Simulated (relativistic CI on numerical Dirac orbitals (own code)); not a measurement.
# Line list: Electric-dipole lines, Lr3+

Calculated at this level of theory: Dirac-Coulomb-Breit CI, separate exchange-only KLI orbitals for each configuration, a model potential for QED, valence Slater integrals scaled by 0.85, P86 correlation energy added to each configuration (own radial code, finite nucleus).

Configurations in the expansion (outside the closed core [Xe] 4f14 5d10 6s2): 5f14 6p6, 5f13 6p6 7s, 5f13 6p6 6d, 5f14 6p5 6d, 5f13 6p6 7p, 5f13 6p6 5g, 5f13 6p6 8s, 5f13 6p6 7d, 5f13 6p6 6f, 5f14 6p5 6f, 5f13 6p6 8p, 5f14 6p5 7s, 5f13 6p6 9s, 5f13 6p6 8d, 5f13 6p6 7f, 5f13 6p6 9p, 5f14 6p5 7p, 5f14 6p5 8s, 5f14 6p5 7d. Double excitations out of closed p, d and f shells are left out; levels of such configurations are missing from the list, as are those of other unlisted configurations, and high levels can miss mixing partners.

| λ vac (Å) | Lower | Upper | A (s⁻¹) | log gf | S velocity/length |
| --- | --- | --- | --- | --- | --- |
| 379.24 | 5f14 6p6 1S_0 [1] | 5f14 6p5 6d 1P°_1 [105] | 5.85e+10 | 0.58 | 0.56 |
| 551.65 | 5f13 6p6 6d 3H°_5 [3] | 5f13 6p6 7f 1I_6 [125] | 3.56e+09 | 0.32 | 0.87 |
| 569.59 | 5f13 6p6 6d 3H°_6 [7] | 5f13 6p6 7f 3I_7 [126] | 3.45e+09 | 0.40 | 0.86 |
| 687.41 | 5f13 6p6 6d 3P°_2 [2] | 5f13 6p6 6f 3P_2 [61] | 3.58e+09 | 0.10 | 0.92 |
| 692.15 | 5f13 6p6 6d 3P°_2 [2] | 5f13 6p6 6f 3S_1 [58] | 5.80e+09 | 0.10 | 0.92 |
| 705.70 | 5f13 6p6 6d 3H°_5 [3] | 5f13 6p6 6f 3H_5 [68] | 1.45e+09 | 0.08 | 0.92 |
| 708.68 | 5f13 6p6 6d 3H°_4 [14] | 5f13 6p6 6f 3I_5 [93] | 6.09e+09 | 0.70 | 0.92 |
| 711.00 | 5f13 6p6 6d 3H°_5 [3] | 5f13 6p6 6f 1I_6 [62] | 6.23e+09 | 0.79 | 0.92 |
| 718.82 | 5f13 6p6 6d 3D°_3 [4] | 5f13 6p6 6f 3F_4 [66] | 1.80e+09 | 0.10 | 0.90 |
| 735.65 | 5f13 6p6 7s 3F°_4 [8] | 5f13 6p6 6f 3H_5 [68] | 2.85e+09 | 0.41 | 0.91 |
| 740.33 | 5f13 6p6 6d 3G°_3 [20] | 5f13 6p6 6f 3H_4 [99] | 3.83e+09 | 0.45 | 0.91 |
| 740.89 | 5f13 6p6 6d 3H°_6 [7] | 5f13 6p6 6f 3I_7 [63] | 6.49e+09 | 0.90 | 0.89 |
| 748.59 | 5f13 6p6 6d 3H°_5 [21] | 5f13 6p6 6f 3I_6 [94] | 6.36e+09 | 0.84 | 0.89 |
| 766.01 | 5f13 6p6 6d 3F°_4 [11] | 5f13 6p6 6f 3G_5 [69] | 3.96e+09 | 0.58 | 0.88 |
| 768.21 | 5f13 6p6 6d 3F°_3 [24] | 5f13 6p6 6f 3G_4 [100] | 4.07e+09 | 0.51 | 0.89 |
| 768.84 | 5f13 6p6 6d 1F°_3 [12] | 5f13 6p6 6f 1G_4 [71] | 3.43e+09 | 0.44 | 0.88 |
| 771.52 | 5f13 6p6 6d 3G°_4 [25] | 5f13 6p6 6f 3H_5 [101] | 5.05e+09 | 0.70 | 0.88 |
| 771.68 | 5f13 6p6 6d 3G°_5 [13] | 5f13 6p6 6f 3H_6 [70] | 4.90e+09 | 0.76 | 0.88 |
| 1315.6 | 5f13 6p6 7p 3G_3 [30] | 5f13 6p6 7d 3H°_4 [78] | 1.72e+09 | 0.60 | 0.89 |
| 1324.1 | 5f13 6p6 7p 3G_4 [27] | 5f13 6p6 7d 3H°_5 [46] | 2.17e+09 | 0.80 | 0.89 |
| 1411.9 | 5f13 6p6 7s 3F°_4 [5] | 5f13 6p6 7p 3G_5 [28] | 1.48e+09 | 0.69 | 0.90 |
| 1417.1 | 5f13 6p6 7s 1F°_3 [6] | 5f13 6p6 7p 3F_4 [33] | 8.45e+08 | 0.36 | 0.88 |
| 1428.2 | 5f13 6p6 7s 3F°_3 [17] | 5f13 6p6 7p 3G_4 [35] | 1.68e+09 | 0.67 | 0.91 |
| 1457.3 | 5f13 6p6 7s 1F°_3 [6] | 5f13 6p6 7p 3D_2 [29] | 1.26e+09 | 0.30 | 0.91 |
| 1468.0 | 5f13 6p6 6d 3H°_6 [7] | 5f13 6p6 7p 3G_5 [28] | 8.82e+08 | 0.50 | 0.73 |
| 1547.4 | 5f13 6p6 6d 3F°_4 [11] | 5f13 6p6 7p 3F_4 [33] | 5.97e+08 | 0.29 | 0.76 |
| 1710.0 | 5f13 6p6 6d 3P°_2 [2] | 5f13 6p6 7p 3D_3 [26] | 3.17e+08 | -0.01 | 0.67 |
| 1730.1 | 5f13 6p6 7p 3G_5 [28] | 5f13 6p6 7d 3H°_6 [51] | 1.78e+09 | 1.02 | 0.90 |
| 1734.0 | 5f13 6p6 7p 3G_4 [35] | 5f13 6p6 7d 3H°_5 [87] | 1.76e+09 | 0.94 | 0.90 |
| 1745.9 | 5f13 6p6 7p 3F_3 [37] | 5f13 6p6 7d 3G°_4 [90] | 1.22e+09 | 0.70 | 0.91 |
| 1750.5 | 5f13 6p6 7p 3F_4 [33] | 5f13 6p6 7d 3G°_5 [55] | 1.18e+09 | 0.77 | 0.90 |
| 1856.4 | 5f13 6p6 6d 3H°_5 [3] | 5f13 6p6 7p 3G_4 [27] | 4.69e+08 | 0.34 | 0.66 |
| 1944.5 | 5f13 6p6 6d 3D°_3 [4] | 5f13 6p6 7p 3G_4 [27] | 2.78e+08 | 0.15 | 0.76 |
| 1982.4 | 5f13 6p6 7s 3F°_4 [5] | 5f13 6p6 7p 3D_3 [26] | 7.06e+08 | 0.46 | 0.80 |
| 2079.1 | 5f13 6p6 7s 3F°_4 [8] | 5f13 6p6 7p 3G_4 [27] | 3.67e+08 | 0.33 | 0.73 |
| 2381.2 | 5f13 6p6 6f 3I_5 [93] | 5f13 6p6 5g 3K°_6 [190] | 1.33e+09 | 1.17 | 0.85 |
| 2382.0 | 5f13 6p6 6f 1I_6 [62] | 5f13 6p6 5g 1K°_7 [142] | 1.34e+09 | 1.23 | 0.85 |
| 2386.5 | 5f13 6p6 6f 3I_7 [63] | 5f13 6p6 5g 3K°_8 [141] | 1.35e+09 | 1.29 | 0.85 |
| 2395.4 | 5f13 6p6 6f 3I_6 [94] | 5f13 6p6 5g 3K°_7 [189] | 1.34e+09 | 1.24 | 0.85 |
| 2428.5 | 5f13 6p6 6f 3H_5 [68] | 5f13 6p6 5g 1I°_6 [150] | 8.13e+08 | 0.97 | 0.84 |
| 2434.7 | 5f13 6p6 6f 3G_5 [69] | 5f13 6p6 5g 3H°_6 [153] | 7.24e+08 | 0.92 | 0.85 |
| 2439.2 | 5f13 6p6 6f 3H_6 [70] | 5f13 6p6 5g 3I°_7 [149] | 1.15e+09 | 1.19 | 0.85 |
| 2440.7 | 5f13 6p6 6f 3H_5 [101] | 5f13 6p6 5g 3I°_6 [197] | 1.17e+09 | 1.13 | 0.85 |
| 3615.2 | 5f13 6p6 8s 3F°_4 [41] | 5f13 6p6 8p 3G_5 [80] | 3.24e+08 | 0.84 | 1.03 |
| 3812.3 | 5f13 6p6 8p 3G_5 [80] | 5f13 6p6 8d 3H°_6 [118] | 4.25e+08 | 1.08 | 0.93 |

Terms are leading LS components. Brackets give the number of a level in order of energy, since labels repeat. The list gives strong lines, with weight on those to low levels, among the lowest 214 of 243 levels, so that lines to higher ones, which can be the strongest, are missing, and without lines across small gaps between configurations, and without 18 lines that miss the measured interval by over 3.5 %, start from a term whose rates miss tabulated ones by over 60 %, have gauges far apart or, lacking measured levels, span too small a gap for the errors found; lines with a level outside our table were not tested and can miss by more. Levels whose partners in the same complex of configurations lie outside the list can be far off, and so can their lines. Rates are taken at the computed energies, electric ones in the length gauge. A velocity-to-length ratio far from 1 marks an uncertain rate.

For a near-neutral ion this model can misplace configurations by up to about 10,000 cm⁻¹ (more where the count of f electrons changes) and terms by 10 to 25 % of their spread. Rates follow the energies as ν³ (E1, M1) or ν⁵ (E2), so they and the lifetimes can be off by large factors. The fine structure of a lone outer electron comes out too small, for d and f at times inverted, and misplaced configurations move strength between like terms.

LS names give the leading component of a level, which can be under half, so a name can repeat, a term be missing and a line seem to break the LS rules.

Timing: the run behind this took 4 s on one thread of AMD EPYC 7R43 (Zen 3). The host was shared, so the time is rough.
